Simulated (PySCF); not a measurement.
Isomers of C5H6O2, one GFN2-xTB conformer each. Single-point energies are computed at PBE0/pcSseg-1 (PySCF, gas phase, no added dispersion term), electronic only.

Question: Rank them by PBE0/pcSseg-1 energy, lowest first (kcal/mol).
A. `[CH3:1][O:2][c:3]1[cH:4][cH:5][cH:6][o:7]1` with C1–O2–C3–C4 180°
B. `[OH:1][CH2:2][c:3]1[cH:4][cH:5][cH:6][o:7]1` with H–O1–C2–C3 -55°, O1–C2–C3–C4 -114°
C. `[CH2:1]=[CH:2][CH2:3][C:4](=[O:5])[CH:6]=[O:7]` with C1–C2–C3–C4 127°, C2–C3–C4–O5 7°, C3–C4–C6–O7 -5°

Answer: B (0.0), A (6.4), C (11.5).

As drawn, the lowest has an aromatic ring and an O–H bond, which the highest lacks; the highest has a C=O bond and a C=C bond outside aromatic rings, which the lowest lacks. GFN2-xTB itself gives, in the same order: 4.7, 0.0, 44.4. GFN2-xTB puts COc1ccco1 lowest instead; measured from each level's own lowest isomer, the values differ by up to 32.9 kcal/mol (C=CCC(=O)C=O: 44.4 against 11.5).

Q: Which frontier levels, dipoles and rotational constants go with these structures?

A: 
```json
{"SMILES": "OCc1ccco1", "HOMO (eV, PBE0/pcSseg-1)": "-6.66", "LUMO (eV)": "0.09", "dipole (D)": "1.63", "A, B, C (MHz)": "7096, 1970, 1665"}
{"SMILES": "COc1ccco1", "HOMO (eV, PBE0/pcSseg-1)": "-5.83", "LUMO (eV)": "0.77", "dipole (D)": "1.16", "A, B, C (MHz)": "7594, 2190, 1718"}
{"SMILES": "C=CCC(=O)C=O", "HOMO (eV, PBE0/pcSseg-1)": "-7.42", "LUMO (eV)": "-2.82", "dipole (D)": "0.81", "A, B, C (MHz)": "5437, 1572, 1274"}
```

Q: As an exercise, what shares would exp(−E/RT) give at 1000 K from these electronic energies alone (no entropy, no degeneracies)?

A: RT = 1.987 kcal/mol: OCc1ccco1 95.9 %, COc1ccco1 3.8 %, C=CCC(=O)C=O 0.3 %.

Time and hardware: 3 timed runs behind this (PBE0/pcSseg-1 NMR shielding; inputs of 13 atoms) took 13 to 16 s of wall time each, on one thread (processor not recorded).
